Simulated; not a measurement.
Exchange energies: the exact (Fock) value of the Kohn-Sham orbitals and density-functional approximations, as 100 (|E| - |E exact|)/|E exact|, negative where the magnitude is too small. Species: Fr+ [Rn]; No [Rn] 5f14 7s2; Cr [Ar] 3d5 4s1; Re [Xe] 4f14 5d5 6s2; Zr4+ [Kr]. Method: non-relativistic Kohn-Sham, exchange-only LDA, spin-polarised, spherical densities, point nucleus; computed with a radial shooting solver on a logarithmic mesh with Libxc functionals. Every spin shell is full or empty, so the densities are truly spherical. Functionals are evaluated on that one density, not self-consistently.

exact (hartree): Fr+ -394.078; No -511.504; Cr -47.5033; Re -309.740; Zr4+ -109.327
LDA: Fr+ -3.70; No -3.35; Cr -6.39; Re -3.81; Zr4+ -5.37
PBEsol: Fr+ -1.78; No -1.58; Cr -2.67; Re -1.73; Zr4+ -2.48
PW91: Fr+ 0.00; No +0.08; Cr +0.30; Re +0.17; Zr4+ -0.02
PW86: Fr+ -0.46; No -0.42; Cr +0.64; Re -0.24; Zr4+ -0.07
SOGGA: Fr+ -1.78; No -1.58; Cr -2.70; Re -1.74; Zr4+ -2.50
G96: Fr+ +0.43; No +0.52; Cr +0.55; Re +0.57; Zr4+ +0.32
EV93: Fr+ -0.58; No -0.52; Cr +0.84; Re -0.38; Zr4+ -0.14
revTPSS: Fr+ -0.93; No -0.84; Cr -0.33; Re -0.80; Zr4+ -0.87
SCAN: Fr+ +0.01; No +0.03; Cr +0.53; Re +0.15; Zr4+ +0.23

Run times: 5 timed runs behind this took 0.15 to 0.32 s of wall time each (median 0.26 s), on one thread (processor not recorded).
